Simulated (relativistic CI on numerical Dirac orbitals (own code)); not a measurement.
One change at a time: At24+

Base calculation: Dirac-Coulomb-Breit CI, separate exchange-only KLI orbitals for each configuration, model QED (radiative potential, 1s self-energy scaled to tabulated hydrogen-like ionisation energies), unscaled Slater integrals.

CI space (outside the closed core [Kr] 4d10): 4f14.5s, 4f14.5p, 4f13.5s2, 4f14.5d, 4f12.5s.5p2, 4f13.5s.5p, 4f12.5s2.5p, 4f13.5p2, 4f14.5f, 4f12.5s.5d2, 4f14.5g, 4f12.5s2.5d, 4f13.5p.5d, 4f13.5s.5d, 4f12.5s.5p.5d, 4f14.6s. Levels of other configurations are missing.

Variants: (1) P86 correlation estimate; (2) non-relativistic limit. Shifts of the energy above 4f14.5s 2S_1/2, in cm⁻¹, for the lowest level and the first level of each name with at least 55 % of one term (blank where a level changes its place among those of its configuration and J or its character, or is not in the variant):

| Level | Base | Δ(1) | Δ(2) |
| --- | --- | --- | --- |
| 4f14.5s 2S_1/2 | 0 | 0 | 0 |
| 4f14.5p 2P°_1/2 | 436891 | +2011 | -64921 |
| 4f13.5s2 2F°_7/2 | 555732 | +8044 | +623625 |
| 4f13.5s2 2F°_5/2 | 608719 | +8044 | +570638 |
| 4f14.5p 2P°_3/2 | 772090 | +2012 | -400120 |
| 4f13.5s.5p 4G_5/2 | 991823 | +9695 | +503117 |
| 4f13.5s.5p 4G_11/2 | 1271086 | +9697 | +223854 |
| 4f13.5s.5p 2D_3/2 | 1280994 | +9698 | +226513 |
| 4f13.5s.5p 4F_9/2 | 1291666 | +9696 |  |
| 4f13.5s.5p 4D_1/2 | 1314883 | +9698 | +170538 |
| 4f13.5s.5p 2G_9/2 | 1333271 | +9698 |  |
| 4f13.5s.5p 2F_7/2 | 1373041 | +9715 |  |
| 4f13.5s.5p 2F_5/2 | 1425945 | +9714 |  |
| 4f14.5d 2D_3/2 | 1457701 | +4335 | -428927 |
| 4f14.5d 2D_5/2 | 1518472 | +4172 | -489699 |
| 4f12.5s2.5p 4G°_11/2 | 1551407 | +15990 |  |
| 4f12.5s2.5p 2K°_13/2 | 1665951 | +15992 |  |
| 4f12.5s2.5p 2H°_11/2 | 1670075 | +15986 |  |
| 4f13.5p2 4F°_9/2 | 1742955 | +11180 | +146068 |
| 4f13.5p2 2P°_3/2 | 1751433 | +11211 |  |
| 4f13.5p2 2H°_11/2 | 1751953 | +11207 | +157256 |

At this charge transitions that keep the count of f electrons are usually good to a few per cent. Levels that differ in their count of f electrons can be misplaced by several ten thousand cm⁻¹, since the correlation energy of f electrons is missing or only estimated; rates across such gaps can be off by orders of magnitude.

Ionisation energy from one configuration of each of the two ions, the ground ones as tabulated or assumed: base 727.772 eV; P86 correlation estimate 728.625 eV. The NIST ASD value (theoretical) is 750 ± 40 eV.

LS names give the leading component of a level, which can be under half, so a name can repeat, a term be missing and a line seem to break the LS rules.

Run times: 3 timed runs behind this needed 2.5 to 3.2 s of wall time each, on one thread (processor not recorded).
